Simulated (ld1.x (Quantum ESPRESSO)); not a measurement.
Er ultrasoft: all-electron and pseudo phase curves

```
Element                 : Er
Generator               : ld1.x (Quantum ESPRESSO) 7.5
Type                    : ultrasoft
Functional              : PBEsol
Relativity              : scalar-relativistic
Frozen core             : [Kr] 4d10 5s2
Valence charge          : 20
Reference configuration : 4f11 5p6 5d0 6s0 6p0 (charge +3)
Partial waves           : 6s (bound, empty): rcut 2.05, rcutus 2.85 bohr; 6s channel at -0.4 Ry: rcut 2.05, rcutus 2.85 bohr; 5p (bound): rcut 1.80, rcutus 2.45 bohr; 6p (bound, empty): rcut 1.80, rcutus 2.45 bohr; 5d (bound, empty): rcut 2.75, rcutus 3.00 bohr; 5d channel at 1.65 Ry: rcut 2.75, rcutus 3.00 bohr; 4f (bound): rcut 1.05, rcutus 1.25 bohr; 4f channel at -2 Ry: rcut 1.05, rcutus 1.25 bohr
Local potential         : all-electron potential smoothed inside 1.10 bohr (lloc = -1)
Core correction         : Bessel-smoothed model core, default radius (core density twice the valence density)
Augmentation charge     : PSQ, radius 1.00 bohr
```

The phase is arctan(r·u′/u) with u = r·R(r), unwrapped; energies in Ry, scanned from -6 to 5 Ry. A pole is an energy at which the radial function vanishes at the test radius. The pseudo phase is shifted by a multiple of π to meet the all-electron one at the reference energy, and phase errors are pseudo minus all-electron; the curves can meet again beyond the range given. Levels narrower than the energy grid can be missing from the lists of poles. n/a: not evaluated, since a narrow level or a reset projector energy made the automatic matching unsafe.

| channel | radius (bohr) | reference energy (Ry) | poles, all-electron | poles, pseudo | unbroken range about the reference energy with phases within 0.05 rad | phase error 1 Ry above the reference energy (rad) |
| --- | --- | --- | --- | --- | --- | --- |
| s | 3.24 | -1.73 | -0.49 | -0.49, 5.00 | n/a | n/a |
| p | 3.24 | -1.29 | -4.04, 0.65 | -4.04, -2.58, -0.11, 3.88 | -2.0 to -0.9 | -0.105 |
| d | 3.24 | -1.83 | -1.55, 2.69 | -1.55, 2.62 | below 0.0 | -0.009 |
| f | 3.24 | -2.61 | 1.00 | 1.00 | n/a | n/a |

Note: ghost states, extra bound levels that the all-electron valence spectrum of the same l lacks: s at -569.7 eV, s at -32.0 eV (p not tested). A true bound ghost makes a file unfit for plane-wave use. Its overlap operator is not positive definite in a basis up to 400 Ry (lowest eigenvalue p -0.49), so the file is unfit for use: the generalised eigenproblem breaks down once the basis is large enough, and its test numbers describe a broken file.

Phases in the p channel:

| E (Ry) | all-electron | pseudo |
| --- | --- | --- |
| -6.00 | 1.414 | 4.557 |
| -5.48 | 1.401 | 4.544 |
| -4.96 | 1.382 | 4.527 |
| -4.44 | 1.341 | 4.487 |
| -3.92 | -1.705 | 1.442 |
| -3.40 | -1.790 | 1.366 |
| -2.88 | -1.846 | 1.353 |
| -2.36 | -1.934 | -2.049 |
| -1.84 | -2.139 | -2.178 |
| -1.32 | -2.956 | -2.956 |
| -0.80 | -4.216 | -4.279 |
| -0.28 | -4.536 | -4.643 |
| 0.24 | -4.656 | -4.861 |
| 0.76 | -4.726 | -5.498 |
| 1.28 | -4.781 | -7.365 |
| 1.80 | -4.838 | -7.653 |
| 2.32 | -4.917 | -7.745 |
| 2.84 | -5.073 | -7.795 |
| 3.36 | -5.644 | -7.828 |
| 3.88 | -7.157 | -7.854 |
| 4.40 | -7.568 | -7.876 |
| 4.92 | -7.695 | -7.896 |

The run behind this needed 1.2 s on one thread (processor not recorded).
